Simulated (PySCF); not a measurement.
Here is a job for PySCF.
```python
from pyscf import gto, scf, dft

mol = gto.Mole()
mol.atom = '''
    C     2.49886392    0.41496650   -0.09857295
    C     1.75635094   -0.54116509    0.44818952
    C     2.30767317   -1.66965171    1.25949003
    C     0.27403095   -0.56287619    0.29342406
    O    -0.43535927   -1.41048866    0.78168372
    O    -0.18309323    0.44933142   -0.44899844
    C    -1.60130035    0.52108135   -0.66381330
    C    -1.81606096    1.27894483   -1.96591546
    C    -2.26883926    1.21046334    0.52176712
    H     2.05916548    1.20921452   -0.67532085
    H     3.57006251    0.42803160    0.01644383
    H     3.38867609   -1.60073342    1.33850803
    H     2.03584880   -2.61958287    0.80227429
    H     1.86822066   -1.65670854    2.25547410
    H    -1.98086283   -0.50600044   -0.74763162
    H    -1.42574453    2.28935404   -1.87467858
    H    -2.87692297    1.32634783   -2.19360694
    H    -1.30062128    0.77927304   -2.78199954
    H    -2.09719264    0.63641320    1.42903669
    H    -1.85827709    2.20935727    0.65170196
    H    -3.33904245    1.28371330    0.35090193
'''
mol.basis = 'sto-3g'
mol.verbose = 3
mol.build()

mf = dft.RKS(mol)
mf.xc = 'hse06'
mf.kernel()
```

Q: What does this run give for the total energy, Mulliken (on the basis functions themselves) charges in atom order?

A: 
```json
{
 "total_energy": "-418.6103 Eh",
 "Mulliken (on the basis functions themselves) charges in atom order": "C1 -0.17, C2 -0.01, C3 -0.25, C4 0.23, O5 -0.25, O6 -0.20, C7 0.05, C8 -0.24, C9 -0.25, H10 0.10, H11 0.08, H12 0.09, H13 0.10, H14 0.10, H15 0.09, H16 0.09, H17 0.09, H18 0.09, H19 0.09, H20 0.09, H21 0.09"
}
```
